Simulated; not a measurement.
Basis-set extrapolation for `C1CC[C@H]2CCCC[C@H]2C1` (PBE0-D4/def2-TZVP geometry, frozen core). Multiplicity 1, RHF reference.

```tsv
	def2-TZVPP	def2-QZVPP
HF	-389.300478	-389.317844
MP2 correlation	-1.724330	-1.829686
CCSD(T) correlation	-1.889807	not run
```

Energies in hartree. Use E(X) = E(∞) + A·exp(−7.88·√X) for Hartree–Fock and E(X) = E(∞) + B·X^(−2.97) for correlation, with X = 3 and 4, and add CCSD(T) minus MP2 of the smaller set to the MP2 limit.

Q: What is the CCSD(T) energy at the basis-set limit?

A: HF limit: -389.317844 + (-0.017366) × 0.13774 = -389.32024. MP2 limit: -1.829686 + (-0.105356) × 0.74074 = -1.90773. Higher-order term: -1.889807 − (-1.724330) = -0.16548. Total: -391.39345 hartree, 533.4 kJ/mol below CCSD(T)/def2-TZVPP.

Wall time of a run on this molecule: CCSD(T)/def2-TZVPP single point, 2.8 min. It ran on one NVIDIA H100 GPU, with 4 threads of AMD EPYC 7R13. Shared host and GPU; development build.
